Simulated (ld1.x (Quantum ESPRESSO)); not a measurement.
Building the PAW potential for U (Z = 92) (LDA (PZ), scalar-relativistic).

U (Z = 92), PAW, made with ld1.x (Quantum ESPRESSO) 7.5 (LDA (PZ), scalar-relativistic). Core [Xe] 4f14 5d10, reference 5f4 6s2 6p6 6d0 7s2 7p0. Waves: 6s (bound): rcut 2.80, rcutus 3.00 bohr; 7s (bound): rcut 2.80, rcutus 3.00 bohr; 6p (bound): rcut 3.20, rcutus 3.70 bohr; 7p (bound, empty): rcut 3.20, rcutus 3.70 bohr; 6d (bound, empty): rcut 3.00, rcutus 3.75 bohr; 6d channel at 1.55 Ry: rcut 3.00, rcutus 3.75 bohr; 5f (bound): rcut 1.75, rcutus 2.00 bohr; 5f channel at 0.4 Ry: rcut 1.75, rcutus 2.00 bohr. Local part: all-electron potential smoothed inside 1.85 bohr (lloc = -1). Core correction: Bessel-smoothed model core, default radius (core density twice the valence density). Augmentation charge: PSQ, inside the norm-conserving radii.

All-electron outer shells of the reference configuration (LDA (PZ), scalar-relativistic, ld1.x):

```csv
shell,level (eV),outermost node (bohr),outermost maximum (bohr)
5p,-203.37,0.41,0.71
5d,-95.38,0.43,0.80
6s,-45.57,0.78,1.35
6p,-21.45,0.89,1.63
7s,-4.00,1.77,3.55
6d,-1.76,1.08,2.56
7p,-1.10,2.27,5.22
5f,-0.95,0.44,1.08
```

Q: Is the overlap operator S = 1 + Σ q|β⟩⟨β| positive definite (Bessel basis up to 400 Ry)?

A: No: its lowest eigenvalue is -0.627, in the p channel, so the generalised eigenproblem breaks down once the basis is large enough.

Test run stopped at test 1 of 9 (negative rho).

The ghost test of this file was not conclusive. Its overlap operator is not positive definite in a basis up to 400 Ry (lowest eigenvalue s -0.01, p -0.63), so the file is unfit for use: the generalised eigenproblem breaks down once the basis is large enough, and its test numbers describe a broken file.

The run behind this needed 5.4 s (wall time) on one thread (processor not recorded).
